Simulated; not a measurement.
Consider the formal exchange of groups at a B–C bond: `N=C(F)BS` + `C[SiH](O)F` → `C[SiH](F)BS` + `N=C(O)F`.

Gas-phase electronic energies from the program, PBE0-D4/def2-TZVP geometries. CBS: MP2 limit from def2 TZ/QZ plus the TZ coupled-cluster correction, frozen cores. DFT in def2-TZVPP. One conformer a species, not always the lowest.

(1) Is it downhill or uphill in electronic energy at CCSD(T)/CBS, and by how much? (Estimate.)

(2) What do these levels give: LDA (SPW92), PBE0-D4, r2SCANh-D4, PBE-QIDH, r2SCAN0, BHLYP, LC-ωPBE, CCSD/def2-SVP, CCSD(T)/def2-SVP, HF/def2-TZVPP, CCSD(T)/def2-TZVPP, HF/def2-QZVPP? (Estimate.)

Largest T1 diagnostic among the species: 0.016.

Answers

(1) Computed: Uphill: ΔE = +1.74 eV.

(2) The program gave: LDA (SPW92) 1.47, PBE0-D4 1.48, r2SCANh-D4 1.59, PBE-QIDH 1.60, r2SCAN0 1.59, BHLYP 1.69, LC-ωPBE 1.54, CCSD/def2-SVP 1.45, CCSD(T)/def2-SVP 1.44, HF/def2-TZVPP 1.66, CCSD(T)/def2-TZVPP 1.70, HF/def2-QZVPP 1.67 eV.

Leaving LDA and LC-ωPBE aside and taking each functional with its dispersion term where it has one, the values, not all of them listed here, spread over 0.25 eV, from PBE-D4 to B2PLYP. In def2-TZVPP, CCSD(T) changes the Hartree–Fock value by +0.04 eV (the triples alone add +0.00 eV) and MP2 changes it by +0.12 eV. At CCSD(T), def2-SVP lies −0.30 eV from the extrapolated value and def2-TZVPP −0.04 eV.

Wall-clock times of runs on species here (6 to 11 atoms): PBE-D4/def2-TZVPP single point (4 runs), 1.2 to 3.1 s each; PBE0-D4/def2-TZVP vibrational analysis (4 runs), 36 s to 2.3 min each. They ran on 2 to 4 threads of various Arm Neoverse and Intel Xeon processors (where recorded). Some hosts were shared with other jobs. The program was a development build.
